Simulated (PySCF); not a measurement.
# Spin states and ions at one geometry of [HfO(CH3)3]−

PySCF 2.14.0, RKS TPSS, Hf def2-SVP with ECP60, O def2-SVP, C def2-SVP, H def2-SVP; non-relativistic Hamiltonian with scalar-relativistic core potentials where named; density fitting; no spin-orbit coupling; singlets restricted, open shells unrestricted. The geometry is relaxed for charge -1, singlet, vacuum:

```xyz
14

Hf    0.0251   -0.0242    0.0009
O     1.1446    0.9571    1.0426
C    -1.3151   -1.3283    1.3959
H    -0.7218   -2.0713    1.9767
H    -1.8647   -0.7286    2.1559
H    -2.0879   -1.9139    0.8448
C     1.3201   -1.3633   -1.4005
H     1.9234   -0.7543   -2.1117
H     2.0559   -1.9874   -0.8461
H     0.7227   -2.0671   -2.0264
C    -1.2815    1.4380   -1.2594
H    -1.9124    0.9203   -2.0197
H    -1.9834    2.0265   -0.6259
H    -0.6793    2.1905   -1.8153
```

Energies count from the relaxed state; an electron taken off or put on is at rest in vacuum. Charges and spins are Mulliken's.

```json
{"state": "charge -1, singlet, vacuum", "energy (eV)": "0.00", "spin squared": "0.00", "charge on Hf1 (e)": "0.96", "spin on Hf1 (e)": "0.00", "dipole about the centre of mass (D)": "2.76"}
{"state": "charge -1, triplet, vacuum", "energy (eV)": "4.58", "spin squared": "2.00", "charge on Hf1 (e)": "0.34", "spin on Hf1 (e)": "1.05", "dipole about the centre of mass (D)": "2.29"}
```

**Question.** What does the state charge 0, doublet, vacuum give?

**Answer.** energy (eV) 3.60, spin squared 0.76, charge on Hf1 (e) 1.05, spin on Hf1 (e) 0.02, dipole about the centre of mass (D) 3.55.

With an electron taken off (doublet) the charges change, summed by element, by Hf +0.09 e, O +0.12 e, C +0.12 e, H +0.66 e. The vertical ionisation energy is 3.60 eV, against −ε(HOMO) = 1.01 eV of the relaxed state. The level lies 2.6 eV too high, as is usual for semilocal functionals and global hybrids, which keep a self-interaction error.

Open shells may have lower solutions than those found. Hard to converge, so the more doubtful: charge -1, triplet, vacuum; charge 0, doublet, vacuum.

No frequency check is given that shows the relaxed geometry to be a minimum.

Timing: 4 timed runs behind this (inputs of 14 atoms) took 56 s to 3.3 min of wall time each, on 4 threads of Intel Xeon Platinum 8559C (Emerald Rapids). The hosts were shared with other jobs, which can slow a run.
